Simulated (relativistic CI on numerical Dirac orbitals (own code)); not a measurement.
# No7+: q coefficients and field-shift factors

Calculated at this level of theory: Dirac-Coulomb-Breit CI, separate exchange-only KLI orbitals for each configuration, derivatives by finite differences, unscaled Slater integrals, QED left out (own radial code, finite nucleus).

Configurations in the expansion (outside the closed core [Xe] 4f14 5d10): 5f9 6s2 6p6, 5f11 6s 6p5, 5f11 6p6. Levels of other configurations are missing.

With x = (α/α₀)² − 1 an excitation energy changes as ω = ω₀ + qx; K = 2q/ω₀ is the relative enhancement. Terms are leading LS components, so labels can repeat. The field-shift factor is F = δν/δ⟨r²⟩ for the transition from the lowest level.

Lowest level 5f9 6s2 6p6 6H°_15/2.

```
               Level  ω₀ (cm⁻¹)  q (cm⁻¹)  F (GHz/fm²)
 5f9 6s2 6p6 4F°_9/2    11288.0     -2437         1.16
5f9 6s2 6p6 6F°_11/2    11982.5      1610          2.5
5f9 6s2 6p6 6H°_13/2    14451.8     15330         7.14
 5f9 6s2 6p6 4D°_3/2    20335.2     -3375         2.37
5f9 6s2 6p6 6F°_11/2    20793.8     16480          8.5
 5f9 6s2 6p6 6H°_9/2    23028.7     16410         8.94
 5f9 6s2 6p6 6F°_7/2    23836.8     13420         8.13
5f9 6s2 6p6 2K°_15/2    25109.3      6086         6.12
 5f9 6s2 6p6 6H°_7/2    25288.2     12350         8.13
 5f9 6s2 6p6 6H°_5/2    26564.8      8831         7.22
 5f9 6s2 6p6 6F°_5/2    29142.0     17120         10.2
 5f9 6s2 6p6 6F°_1/2    29499.1     14410         9.37
5f9 6s2 6p6 4K°_17/2    32867.9      9129         8.29
```

At this charge configurations can still be misplaced by up to about 7 % of their energy. Terms inside the open d or f shell come out 10 to 20 % too wide with unscaled integrals. Levels and lines within the n = 5 or 6 shells can be off by up to 10 % or somewhat more, and those that change n by about 2 %, since core polarisation is missing.

Task: Which transition from the lowest level has the largest |K|?

Result: 5f9 6s2 6p6 6H°_13/2 at 14451.8 cm⁻¹, K = 2.12.
